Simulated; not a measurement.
Gas-phase electronic energies from the program, PBE0-D4/def2-TZVP geometries. CCSD(T)/CBS adds triple-zeta CCSD(T) − MP2 to the extrapolated MP2 energy (def2 sets, frozen cores). This one scheme is used for every species. Functionals use def2-TZVPP. Elements past krypton have def2 core potentials. For In outer-core shells are correlated without core-valence functions, which leaves a few kJ/mol of doubt a bond. One conformer a species, not always the lowest.

`C[CH](C)[In]([OH])[CH](C)C` + CH₃SH → `C[CH](C)[In]([OH])[SH]` + `CC(C)C`  (formal exchange of groups at the In–C bond)

`C[CH](C)[In]([OH])[CH](C)C`:

Z-matrix (Å, degrees):
```
C
C 1 1.521
H 1 1.098 2 110.9
H 1 1.095 2 111.7 3 -119.0
H 1 1.093 2 112.4 3 120.1
In 2 2.180 1 110.9 3 -178.2
C 2 1.523 1 111.7 3 56.7
H 2 1.096 1 108.9 3 -63.0
O 6 2.017 2 112.4 1 -2.6
C 6 2.170 2 143.1 1 177.7
H 7 1.093 2 112.5 1 -177.0
H 7 1.095 2 111.8 1 61.9
H 7 1.098 2 110.8 1 -56.9
H 9 0.959 6 114.4 2 1.3
C 10 1.523 6 109.4 2 -113.7
C 10 1.523 6 109.4 2 124.2
H 10 1.094 6 108.1 2 5.1
H 15 1.094 10 111.5 6 -58.5
H 15 1.094 10 112.6 6 62.8
H 15 1.098 10 110.5 6 -177.5
H 16 1.094 10 112.5 6 -63.7
H 16 1.098 10 110.5 6 176.6
H 16 1.093 10 111.4 6 57.3
```

CH₃SH:

Z-matrix (Å, degrees):
```
C
S 1 1.806
H 1 1.089 2 111.5
H 1 1.089 2 111.5 3 -123.8
H 1 1.090 2 106.2 3 118.1
H 2 1.342 1 97.1 3 61.9
```

`C[CH](C)[In]([OH])[SH]`:

Cartesian coordinates in Å:
```
C 0.904 1.338 -0.716
C 0.653 0.324 0.389
C 1.648 -0.828 0.351
In -1.391 -0.402 0.338
O -2.801 0.367 -0.848
S -2.388 -2.182 1.567
H 0.225 2.193 -0.661
H 1.927 1.729 -0.651
H 0.796 0.893 -1.710
H 0.732 0.825 1.359
H 1.496 -1.539 1.166
H 2.674 -0.447 0.433
H 1.591 -1.385 -0.588
H -2.492 1.090 -1.397
H -3.573 -1.977 0.966
```

`CC(C)C`:

```xyz
14

C    -0.380   -1.069   -0.901
C     0.245    0.168   -0.274
C     1.084   -0.202    0.941
C    -0.820    1.192    0.091
H    -0.960   -0.815   -1.793
H     0.381   -1.798   -1.192
H    -1.057   -1.560   -0.194
H     0.912    0.624   -1.018
H     0.460   -0.663    1.714
H     1.560    0.678    1.380
H     1.870   -0.915    0.681
H    -0.376    2.096    0.515
H    -1.511    0.780    0.834
H    -1.408    1.484   -0.783
```

```json
{"level": "ωB97M-V", "ΔE (kcal/mol)": "-36.1"}
{"level": "B2PLYP", "ΔE (kcal/mol)": "-36.1"}
{"level": "CCSD/def2-TZVPP", "ΔE (kcal/mol)": "-36.1"}
{"level": "CCSD(T)/def2-TZVPP", "ΔE (kcal/mol)": "-35.4"}
```

Problem. What does CCSD(T)/CBS give? (Estimate.)

Solution. The calculation gave: -35.3 kcal/mol. The listed levels differ from it by -0.8, -0.8, -0.8, -0.1 kcal/mol.

Largest T1 diagnostic among the species: 0.014.

The D4 term adds +0.8 kcal/mol with B3LYP and +0.4 kcal/mol with PBE0; it sums over pairs of atoms, weighted by their polarisabilities, and B3LYP, whose exchange is more repulsive, gets the larger term. In def2-TZVPP, CCSD(T) changes the Hartree–Fock value by +5.9 kcal/mol (the triples alone add +0.6 kcal/mol) and MP2 changes it by +5.9 kcal/mol.

CCSD(T)/CBS has its own doubt, a few kJ/mol and more with outer-core shells, so smaller differences from it don't rank the levels.

B3LYP here is the variant with VWN-RPA as its local correlation; programs differ in this.

Wall times of runs on species here (6 to 23 atoms): B97M-V/def2-TZVPP single point (3 runs), 0.9 to 7 s each on 4 threads, plus one NVIDIA H100 GPU for one of the runs; PBE0-D4/def2-TZVPP single point (4 runs), 0.35 to 13 s each on 2 to 4 threads, plus one NVIDIA H100 GPU for 2 of the runs; wB97M-V/def2-TZVPP single point (4 runs), 1.1 to 15 s each on 2 to 4 threads, plus one NVIDIA H100 GPU for 2 of the runs; CCSD(T)/def2-TZVPP single point (4 runs), 1.4 to 53 s each on 2 to 4 threads, plus one NVIDIA H100 GPU for 2 of the runs; PBE0-D4/def2-TZVP relaxation (4 runs), 2.7 s to 2 min each on 2 to 4 threads, plus one NVIDIA H100 GPU for 2 of the runs; PBE0-D4/def2-TZVP vibrational analysis (2 runs), 7.5 to 83 s each on 4 threads. They ran on AMD EPYC 7R13 or Intel Xeon 6975P-C. The hosts and some GPUs were shared, and the program was a development build.
